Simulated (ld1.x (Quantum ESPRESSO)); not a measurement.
## Logarithmic derivatives: At (Z = 85), TM semilocal

```json
{
  "Element": "astatine",
  "Generator": "ld1.x (Quantum ESPRESSO) 7.5",
  "Type": "norm-conserving Troullier–Martins (semilocal form)",
  "Functional": "PBEsol",
  "Relativity": "scalar-relativistic",
  "Frozen core": "[Xe] 4f14",
  "Valence charge": "17",
  "Reference configuration": "5d10 6s1.75 6p5.25",
  "Partial waves": "6p (bound): rc 1.65 bohr; 5d (bound): rc 1.80 bohr; 6s (bound): rc 1.85 bohr",
  "Local potential": "the s channel",
  "Core correction": "Bessel-smoothed model core inside 1.45 bohr"
}
```

The phase is arctan(r·u′/u) with u = r·R(r), unwrapped; energies in Ry, scanned from -5 to 5 Ry. A pole is an energy at which the radial function vanishes at the test radius. The pseudo phase is shifted by a multiple of π to meet the all-electron one at the reference energy, and phase errors are pseudo minus all-electron; the curves can meet again beyond the range given. Levels narrower than the energy grid can be missing from the lists of poles.

**Question.** For each channel, where are the poles, and over which energies does the pseudopotential scatter like the atom?

**Answer.**

| channel | radius (bohr) | reference energy (Ry) | poles, all-electron | poles, pseudo | unbroken range about the reference energy with phases within 0.05 rad | phase error 1 Ry above the reference energy (rad) |
| --- | --- | --- | --- | --- | --- | --- |
| s | 1.99 | -1.45 | 2.07 | 1.86 | below 4.5 | -0.003 |
| p | 1.99 | -0.50 | none | 2.32 | below 0.4 | -0.061 |
| d | 1.99 | -2.94 | -2.50 | -2.50 | below 3.2 | +0.000 |

Phases in the d channel:

```tsv
E (Ry)	all-electron	pseudo
-5.00	1.281	1.281
-4.48	1.231	1.231
-3.96	1.123	1.123
-3.44	0.633	0.633
-2.92	-1.285	-1.285
-2.40	-1.602	-1.602
-1.88	-1.697	-1.697
-1.36	-1.753	-1.753
-0.84	-1.797	-1.798
-0.32	-1.841	-1.841
0.20	-1.890	-1.891
0.72	-1.951	-1.953
1.24	-2.035	-2.038
1.76	-2.161	-2.167
2.28	-2.370	-2.385
2.80	-2.745	-2.779
3.32	-3.322	-3.374
3.84	-3.845	-3.888
4.36	-4.155	-4.184
4.88	-4.329	-4.349
```

Timing: the calculation behind this needed 1.8 s on one thread (processor not recorded).
